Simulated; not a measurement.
A geometry optimisation was started from the structure below. C2H12Si3 (intended: SMILES [SiH3]CC[SiH2][SiH3]), all coordinates scaled by 1.40.

```xyz
17

Si    -3.6002     1.5943     0.2513
C     -1.4363     0.1782     0.6821
C     -0.5088    -0.3632    -1.1666
Si     1.6424    -1.8075    -0.7520
Si     3.8282    -0.0935     0.6865
H     -4.9327     0.4890    -0.8624
H     -4.4592     2.0940     2.0539
H     -3.1037     3.3097    -0.7726
H     -1.8351    -1.0984     1.4758
H     -0.4624     1.0300     1.5439
H     -0.0998     0.9125    -1.9567
H     -1.4945    -1.2006    -2.0304
H      2.3816    -2.4495    -2.5624
H      1.1665    -3.4399     0.4081
H      4.2618     1.5581    -0.4628
H      5.5284    -1.2257     0.9410
H      3.1240     0.5127     2.5232
```
Charge 0, spin multiplicity 1.

Level of theory: B3LYP (VWN5)/def2-TZVP, restricted.

After 22 energy evaluations the energy has fallen by 564.5 kcal/mol and the intended bonds are there. None of them counted as a bond in the stretched start. Among those newly counted: Si1–C2 (2.62 → 1.89 Å), Si1–H6 (2.06 → 1.48 Å), Si1–H7 (2.06 → 1.48 Å), Si1–H8 (2.06 → 1.48 Å), C2–C3 (2.14 → 1.54 Å), C2–H9 (1.56 → 1.10 Å), C2–H10 (1.55 → 1.10 Å), C3–Si4 (2.62 → 1.90 Å). The end point (C1): minimum.

Final geometry:
```xyz
17

Si    -2.6832     1.1523     0.1786
C     -1.0930     0.1771     0.4687
C     -0.3885    -0.2645    -0.8316
Si     1.1846    -1.2905    -0.5694
Si     2.8948    -0.1036     0.5319
H     -3.6543     0.3313    -0.5880
H     -3.3064     1.5447     1.4677
H     -2.3946     2.3814    -0.6030
H     -1.3362    -0.6954     1.0844
H     -0.4242     0.7930     1.0790
H     -0.1331     0.6077    -1.4424
H     -1.0686    -0.8664    -1.4441
H      1.7074    -1.7505    -1.8846
H      0.8526    -2.5006     0.2307
H      3.2685     1.1090    -0.2413
H      4.1020    -0.9559     0.6749
H      2.4724     0.3310     1.8882
```

Another start of this set ends 14.7 kcal/mol lower at this level (C[SiH2]C[SiH2][SiH3]; C1). Bonds are judged by distance (1.2 times the sum of covalent radii, 1.32 for bridging hydrogen, 1.5 where pieces are held stiffly; atoms across a flat four-ring of two O, N, S or halogen bridges, and doubly bridged s-block atoms, are not joined).
